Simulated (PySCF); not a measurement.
Compound: C₉H₇BCl₂.
Geometry (PBE0-D3(BJ)/def2-SVP, Å), atoms numbered from 1 in this order:
```
atom  x, y, z in Å
Cl1    6.4674    3.5621    1.4318
B2     6.5641    1.8721    0.9621
Cl3    8.1785    1.1827    0.8192
C4     5.3178    1.0081    0.6911
C5     5.4091   -0.3158    0.3810
C6     4.0666   -0.9351    0.1839
C7     3.1293    0.2120    0.4173
C8     1.7420    0.2527    0.3722
C9     1.0956    1.4634    0.6301
C10    1.8363    2.6095    0.9266
C11    3.2302    2.5744    0.9739
C12    3.8819    1.3663    0.7183
H13    6.3478   -0.8654    0.2883
H14    3.9028   -1.7727    0.8869
H15    3.9679   -1.3713   -0.8274
H16    1.1631   -0.6449    0.1393
H17    0.0046    1.5145    0.5995
H18    1.3167    3.5500    1.1255
H19    3.7975    3.4757    1.2074
```

The closed-shell ground state was solved at several levels (PySCF, density fitting, gas phase, non-relativistic).

```csv
level,basis functions,HOMO (eV),LUMO (eV),gap (eV),dipole (D)
PBE0/pcSseg-1,253,-6.79,-2.17,4.62,2.85
PBE0/pcSseg-2,544,-6.74,-2.15,4.59,2.70
```

Q: Estimate the row for CAM-B3LYP/def2-SVPD, a basis of 310 functions; the other rows only guide the guess.

A: HOMO -7.89 eV, LUMO -1.08 eV, gap 6.81 eV, dipole 2.67 D.

Q: Over all these levels, which gives the widest orbital gap and which the narrowest?

A: CAM-B3LYP/def2-SVPD (range-separated hybrid) has the widest, 6.81 eV, and PBE0/pcSseg-2 (global hybrid, 25 % exact exchange) the narrowest, 4.59 eV. Functional and basis both differ between the two, so the spread mixes both effects.

Q: How far do the dipole and the HOMO energy spread over the levels?

A: The dipole runs from 2.67 to 2.85 D (mean 2.74 D) and the HOMO from -7.89 to -6.74 eV.

Wall time of the runs with 19 atoms in the input: PBE0/pcSseg-1 NMR shielding, 72 s; TDDFT CAM-B3LYP/def2-SVPD, 2.4 min; PBE0/pcSseg-2 NMR shielding, 4.1 min. They ran on one thread of Arm Neoverse V1. This isn't a like-for-like benchmark. The hosts were shared with other jobs.
